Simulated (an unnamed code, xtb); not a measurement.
PBE against CCSD(T) for SiH2F, multiplicity 2. Each level is taken at its own relaxed geometries (xtb for GFN1-xTB, GFN2-xTB; the unnamed code for the rest; where no basis is named, def2-TZVP; correlated levels with the program's default frozen cores; DFT functionals carry a dispersion term only where D3 is named).

The structure compared is the lowest at CCSD(T) among those that both levels reach and that pass the checks made (modes over 15 cm⁻¹, clear bonding, no singlet with degenerate open orbitals and, where defined, T1 under 0.022 for singlets or 0.03 for open shells and <S²> within 0.1 of the pure value). Its geometry at CCSD(T):

```xyz
4

Si    -0.0234    -0.3846    -0.0407
F     -0.6844     0.2246     1.2887
H     -0.7137     0.2074    -1.2132
H      1.4215    -0.0474    -0.0349
```
Charge 0, spin multiplicity 2.

```json
[
 {"quantity": "C2v saddle (trigonal planar; mode on H atoms) above the Cs minimum (kcal/mol)", "GFN1-xTB": "-", "GFN2-xTB": "6.0", "HF": "18.9", "LDA/6-31G*": "11.6", "PBE": "12.0", "MP2": "15.6", "CCSD(T)": "14.5", "PBE − CCSD(T)": "-2.5"},
 {"quantity": "mean F–Si bond (Å)", "GFN1-xTB": "1.600", "GFN2-xTB": "1.621", "HF": "1.580", "LDA/6-31G*": "1.613", "PBE": "1.624", "MP2": "1.607", "CCSD(T)": "1.605", "PBE − CCSD(T)": "+0.019"},
 {"quantity": "mean Si–H bond (Å)", "GFN1-xTB": "1.466", "GFN2-xTB": "1.448", "HF": "1.475", "LDA/6-31G*": "1.511", "PBE": "1.501", "MP2": "1.479", "CCSD(T)": "1.484", "PBE − CCSD(T)": "+0.018"},
 {"quantity": "highest mode (cm⁻¹)", "GFN1-xTB": "2087", "GFN2-xTB": "2385", "HF": "2322", "LDA/6-31G*": "2144", "PBE": "2146", "MP2": "2298", "CCSD(T)": "2254", "PBE − CCSD(T)": "-108"},
 {"quantity": "harmonic zero-point energy (kcal/mol)", "GFN1-xTB": "10.11", "GFN2-xTB": "10.62", "HF": "11.75", "LDA/6-31G*": "10.67", "PBE": "10.58", "MP2": "11.37", "CCSD(T)": "11.18", "PBE − CCSD(T)": "-0.60"}
]
```

A dash: that level gave no like point that passes the checks.

Energy differences are electronic, without zero-point terms. The ab initio and DFT runs are unrestricted. Only some starts were tried; other isomers or loose complexes may lie lower. Modes are matched by rank, not by symmetry. 

CCSD(T) is a level with limits of its own, so these are differences from it and not errors. Differences are taken before rounding.
Like structures have the same bonds, angles within 12° and torsions within 30°; open shells and d-metal species must also agree within 0.045 Å and 12 % in the top mode, and such a diatomic may not be both longer by over 0.015 Å and stiffer by over 3 % at one level, to screen out the grossest mismatches of electronic state.
GFN1-xTB, GFN2-xTB: This xTB method has no spin polarisation; the multiplicity only sets the occupations.
Bonds are judged by distance (1.2 times the sum of covalent radii, 1.32 for bridging hydrogen, 1.5 where pieces are held stiffly; atoms across a flat four-ring of two O, N, S or halogen bridges, and doubly bridged s-block atoms, are not joined).
